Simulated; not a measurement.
A set of 12 reactions (bond dissociation), with CCSD(T)/CBS values in kJ/mol:

| reaction | ΔE |
| --- | --- |
| `C[O][GeH2][GaH2]` → `[GaH2]`• + `C[O][GeH2]`• | 303.1 |
| `C[SiH2]O[SiH2]O` → `[O][SiH2]O`• + `C[SiH2]`• | 576.7 |
| `COCC[SiH3]` → `[CH2]OC`• + `[CH2][SiH3]`• | 375.6 |
| `COCC[SiH3]` → `[CH2]COC`• + `[SiH3]`• | 382.6 |
| `C=COC[SiH3]` → `[CH2]OC=C`• + `[SiH3]`• | 357.7 |
| `O[Si](O)([SiH3])Cl` → `O[Si](O)Cl`• + `[SiH3]`• | 345.7 |
| `[OH][SnH]([F])[O][SiH3]` → `[OH]`• + `[F][SnH][O][SiH3]`• | 413.0 |
| `C[SiH2]O[SiH2]O` → `[CH3]`• + `O[SiH2]O[SiH2]`• | 407.3 |
| `C[NH][InH][Cl]` → `[Cl][InH]`• + `C[NH]`• | 308.8 |
| `O[Si](O)([SiH3])Cl` → `[OH]`• + `O[Si]([SiH3])Cl`• | 559.9 |
| `FC(F)(F)C(F)(F)C(F)(F)C(F)(F)F` → 2 `F[C](F)C(F)(F)F`• | 382.1 |
| `C[C](=O)[GeH3]` → `C[C]=O`• + `[GeH3]`• | 281.3 |

Program: an electronic-structure code. Geometries: PBE0-D4/def2-TZVP. ΔE: electronic, gas phase. CBS: MP2 limit from def2 TZ/QZ plus the TZ coupled-cluster correction, frozen cores. This one scheme is used for every species. DFT in def2-TZVPP. B3LYP here is the variant with VWN-RPA as its local correlation; programs differ in this. Open shells (•) are unrestricted, without spin–orbit coupling. Elements past krypton have def2 core potentials. For Ga, Ge, In, Sn outer-core shells are correlated without core-valence functions, which leaves a few kJ/mol of doubt a bond. Scalar relativity is left out up to krypton. Each species was taken in one conformer, which may not be the lowest.

Problem. Give the mean, mean absolute and largest difference (level minus CCSD(T)/CBS, kJ/mol) for: PBE-D4, r2SCAN-D4, ωB97X-V, ωB97M-V, r2SCAN, PBE0, B3LYP, MP2/def2-TZVPP, SCS-MP2/def2-TZVPP, CCSD(T)/def2-TZVPP, MP2/def2-QZVPP, HF/CBS(def2), MP2/CBS(def2), CCSD/CBS(def2). (Best estimate.)

Solution. The program gave:
```json
{"level": "PBE-D4", "mean": "-27.0", "mean absolute": "27.0", "largest": "-53.3"}
{"level": "r2SCAN-D4", "mean": "-36.5", "mean absolute": "36.5", "largest": "-47.7"}
{"level": "ωB97X-V", "mean": "-7.1", "mean absolute": "8.2", "largest": "-16.6"}
{"level": "ωB97M-V", "mean": "-7.4", "mean absolute": "8.6", "largest": "-24.8"}
{"level": "r2SCAN", "mean": "-39.0", "mean absolute": "39.0", "largest": "-50.0"}
{"level": "PBE0", "mean": "-32.5", "mean absolute": "32.5", "largest": "-48.7"}
{"level": "B3LYP", "mean": "-44.9", "mean absolute": "44.9", "largest": "-65.2"}
{"level": "MP2/def2-TZVPP", "mean": "6.8", "mean absolute": "10.3", "largest": "21.5"}
{"level": "SCS-MP2/def2-TZVPP", "mean": "0.5", "mean absolute": "4.8", "largest": "-11.9"}
{"level": "CCSD(T)/def2-TZVPP", "mean": "-12.2", "mean absolute": "12.2", "largest": "-18.2"}
{"level": "MP2/def2-QZVPP", "mean": "13.6", "mean absolute": "14.8", "largest": "32.3"}
{"level": "HF/CBS(def2)", "mean": "-125.8", "mean absolute": "125.8", "largest": "-151.0"}
{"level": "MP2/CBS(def2)", "mean": "19.0", "mean absolute": "19.0", "largest": "38.9"}
{"level": "CCSD/CBS(def2)", "mean": "-8.9", "mean absolute": "8.9", "largest": "-12.3"}
```

The largest T1 diagnostic in the set is 0.019, for `C[C]=O`• (customary mark 0.045).

CCSD(T)/CBS is a level of theory with its own doubt, and the functionals carry their triple-zeta basis error, so these figures describe this set and don't rank the functionals.

Wall times of runs on species here (2 to 15 atoms): PBE-D4/def2-TZVPP single point (29 runs), 0.45 to 8.1 s each on 2 to 4 threads, plus one NVIDIA H100 GPU for one of the runs; r2SCAN-D4/def2-TZVPP single point (29 runs), 0.9 to 14 s each on 2 to 4 threads, plus one NVIDIA H100 GPU for one of the runs; B97M-V/def2-TZVPP single point (28 runs), 0.96 to 25 s each on 2 to 4 threads, plus one NVIDIA H100 GPU for one of the runs; MP2/def2-QZVPP single point (24 runs), 3.8 to 51 s each on 2 to 4 threads, plus one NVIDIA H100 GPU for 3 of the runs; CCSD(T)/def2-QZVPP single point (5 runs), 2.7 to 26 s each on 2 threads; CCSD(T)/def2-TZVPP single point (29 runs), 1.1 s to 14 min each on 2 to 4 threads, plus one NVIDIA H100 GPU for 3 of the runs. They ran on various AMD EPYC, Arm Neoverse and Intel Xeon processors (where recorded). Some hosts and some GPUs were shared, and the program was a development build.
